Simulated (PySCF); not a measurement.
Intended: F₄Se, charge -1, doublet, at a GFN2-xTB geometry (a state made from the parent by changing its charge; the spin is typed, not shown lowest) (a gas-phase anion, which may not be bound at this level), PySCF with CASSCF(3,5)/6-31G.

Input for PySCF:
```python
from pyscf import gto, scf, mcscf
import numpy

mol = gto.Mole()
mol.atom = '''
    Se   -0.01995434    0.01286888    0.42694831
    F     0.94226163    1.68110717    0.27171856
    F     1.24380484   -0.90078642   -1.05033016
    F    -1.31035841   -1.41537610    0.25977030
    F    -0.80032498    0.58643959   -1.09407454
'''
mol.basis = '6-31g'
mol.charge = -1
mol.spin = 1
mol.verbose = 4
mol.build()

mf = scf.ROHF(mol)
mf.kernel()
mc = mcscf.CASSCF(mf, 3, 5)
mc.fix_spin_(ss=0.75)
mc.kernel()
occ = numpy.linalg.eigvalsh(mc.fcisolver.make_rdm1(mc.ci, mc.ncas, mc.nelecas))[::-1]
ss = mc.fcisolver.spin_square(mc.ci, mc.ncas, mc.nelecas)[0]
print('natural occupations', occ.round(4), ' <S^2>', round(ss, 4))
```

Output, abridged:

```
PySCF version 2.14.0

[INPUT] verbose = 4
[INPUT] num. atoms = 5
[INPUT] num. electrons = 71
[INPUT] charge = -1
[INPUT] spin (= nelec alpha-beta = 2S) = 1
[INPUT] symmetry False subgroup None
[INPUT] Mole.unit = angstrom
[INPUT] Symbol           X                Y                Z      unit          X                Y                Z       unit  Magmom
[...]
nuclear repulsion = 425.05589284034
number of shells = 31
number of NR pGTOs = 178
number of NR cGTOs = 63
basis = 6-31g
ecp = {}

******** <class 'pyscf.scf.rohf.ROHF'> ********
method = ROHF
initial guess = minao
damping factor = 0
level_shift factor = 0
DIIS = <class 'pyscf.scf.diis.CDIIS'>
diis_start_cycle = 1
diis_space = 8
diis_damp = 0
SCF conv_tol = 1e-09
SCF conv_tol_grad = None
SCF max_cycles = 50
direct_scf = True
direct_scf_tol = 1e-13
num. doubly occ = 35  num. singly occ = 1
Set gradient conv threshold to 3.16228e-05
init E= -2795.63051106043
[...]
cycle= 1 E= -2796.83849132132  delta_E= -1.21  |g|= 1.02  |ddm|= 1.68
[...]
cycle= 2 E= -2796.91525629479  delta_E= -0.0768  |g|= 0.901  |ddm|= 1.22
[...]
cycle= 3 E= -2797.06293170492  delta_E= -0.148  |g|= 0.103  |ddm|= 0.545
[...]
cycle= 4 E= -2797.06576399317  delta_E= -0.00283  |g|= 0.0435  |ddm|= 0.0842
[...]
cycle= 5 E= -2797.06665077189  delta_E= -0.000887  |g|= 0.0139  |ddm|= 0.0543
[...]
cycle= 6 E= -2797.06689394826  delta_E= -0.000243  |g|= 0.00945  |ddm|= 0.0364
[...]
cycle= 7 E= -2797.06703378392  delta_E= -0.00014  |g|= 0.00709  |ddm|= 0.0284
[...]
cycle= 8 E= -2797.06713770457  delta_E= -0.000104  |g|= 0.0065  |ddm|= 0.024
[...]
cycle= 9 E= -2797.06736480309  delta_E= -0.000227  |g|= 0.00491  |ddm|= 0.0687
[...]
cycle= 10 E= -2797.06747468706  delta_E= -0.00011  |g|= 0.00365  |ddm|= 0.0613
[...]
cycle= 11 E= -2797.0675007806  delta_E= -2.61e-05  |g|= 0.00189  |ddm|= 0.0389
[...]
cycle= 12 E= -2797.06750141914  delta_E= -6.39e-07  |g|= 0.000959  |ddm|= 0.00918
[...]
cycle= 13 E= -2797.06750312853  delta_E= -1.71e-06  |g|= 0.000256  |ddm|= 0.0091
[...]
cycle= 14 E= -2797.06750322502  delta_E= -9.65e-08  |g|= 0.000232  |ddm|= 0.00125
[...]
cycle= 15 E= -2797.06750323503  delta_E= -1e-08  |g|= 5.97e-05  |ddm|= 0.00128
[...]
cycle= 16 E= -2797.0675032608  delta_E= -2.58e-08  |g|= 2.98e-05  |ddm|= 0.00133
[...]
cycle= 17 E= -2797.06750326166  delta_E= -8.67e-10  |g|= 1.12e-05  |ddm|= 7e-05
[...]
Extra cycle  E= -2797.06750326184  delta_E= -1.74e-10  |g|= 5.99e-06  |ddm|= 2.04e-05
converged SCF energy = -2797.06750326184

******** <class 'pyscf.mcscf.mc1step.CASSCF'> ********
CAS (3e+2e, 3o), ncore = 33, nvir = 27
max_cycle_macro = 50
max_cycle_micro = 4
conv_tol = 1e-07
conv_tol_grad = None
orbital rotation max_stepsize = 0.02
orbital rotation threshold for CI restart = 0.01
augmented hessian ah_max_cycle = 30
augmented hessian ah_conv_tol = 1e-12
augmented hessian ah_linear dependence = 1e-14
augmented hessian ah_level shift = 1e-08
augmented hessian ah_start_tol = 2.5
augmented hessian ah_start_cycle = 3
augmented hessian ah_grad_trust_region = 3
kf_trust_region = 3
kf_interval = 4
ci_response_space = 4
ci_grad_trust_region = 3
with_dep4 0
natorb = False
canonicalization = True
sorting_mo_energy = False
ao2mo_level = 2
internal_rotation = False
******** <class 'pyscf.fci.addons.SpinPenaltyFCISolver'> ********
max. cycles = 50
conv_tol = 1e-08
davidson only = True
linear dependence = 1e-12
level shift = 0.001
max iter space = 12
nroots = 1
pspace_size = 400
spin = None
CASCI E = -2797.06750326187  S^2 = 0.7500000
Set conv_tol_grad to 0.000316228
macro iter   1 (  1 JK    1 micro), CASSCF E = -2797.06750326187  dE =  0.00000000e+00  S^2 = 0.7500000
               |grad[o]|=7.91e-06  |grad[c]|=1.68e-07  |ddm|=1.33e-15  |maxRot[o]|=    0
1-step CASSCF converged in   1 macro (  1 JK   1 micro) steps
CASSCF canonicalization
Density matrix diagonal elements [2. 2. 1.]
CASSCF energy = -2797.06750326187
CASCI E = -2797.06750326187  E(CI) = -4.47630318144866  S^2 = 0.7500000
natural occupations [2. 2. 1.]  <S^2> 0.75
```

### Question
Diagnose this run.

### Answer
The numbers of orbitals and electrons are swapped; PySCF takes orbitals first. The run ends without an error, but with the wrong result: -2797.06750 Eh against -2797.09220 Eh for the correct input (15.50 kcal/mol). Mend: CASSCF(mf, 5, 3).
```diff
 mf.kernel()
-mc = mcscf.CASSCF(mf, 3, 5)
+mc = mcscf.CASSCF(mf, 5, 3)
 mc.fix_spin_(ss=0.75)
```
